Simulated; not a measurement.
`FCB(Cl)O[SiH3]` + `OB[SiH3]` → `FCOB[SiH3]` + `[SiH3]OBCl`  (substitution at a C–B bond)

Calculated with an electronic-structure code (gas phase, PBE0-D4/def2-TZVP geometries, no zero-point term in ΔE). CCSD(T)/CBS is the MP2 limit (def2-TZVPP, def2-QZVPP) plus CCSD(T) − MP2 in def2-TZVPP, frozen cores. This one scheme is used for every species. DFT in def2-TZVPP. B3LYP here is the variant with VWN-RPA as its local correlation; programs differ in this. One conformer a species, not always the lowest.

```tsv
level	ΔE (kcal/mol)	difference from CCSD(T)/CBS
PBE-D4	12.7	0.1
r2SCAN-D4	12.4	-0.2
B3LYP-D4	12.2	-0.4
PBE0	13.0	0.4
MP2/def2-TZVPP	12.6	0.0
CCSD/def2-TZVPP	12.0	-0.6
CCSD(T)/def2-TZVPP	11.8	-0.8
HF/def2-QZVPP	10.4	-2.2
HF/CBS(def2)	10.4	-2.2
MP2/CBS(def2)	13.3	0.7
CCSD(T)/CBS	12.6	0
```

Largest T1 diagnostic among the species: 0.014.

In def2-TZVPP, CCSD(T) changes the Hartree–Fock value by +1.4 kcal/mol (the triples alone add −0.2 kcal/mol) and MP2 changes it by +2.2 kcal/mol.

CCSD(T)/CBS has its own doubt, a few kJ/mol and more with outer-core shells, so smaller differences from it don't rank the levels.

Wall-clock times of runs on species here (8 to 11 atoms): PBE-D4/def2-TZVPP single point (4 runs), 1.8 to 3.8 s each; PBE0-D4/def2-TZVP vibrational analysis (3 runs), 57 s to 3.2 min each. They ran on 2 to 4 threads of various AMD EPYC and Arm Neoverse processors (where recorded). Some hosts were shared, and the program was a development build.
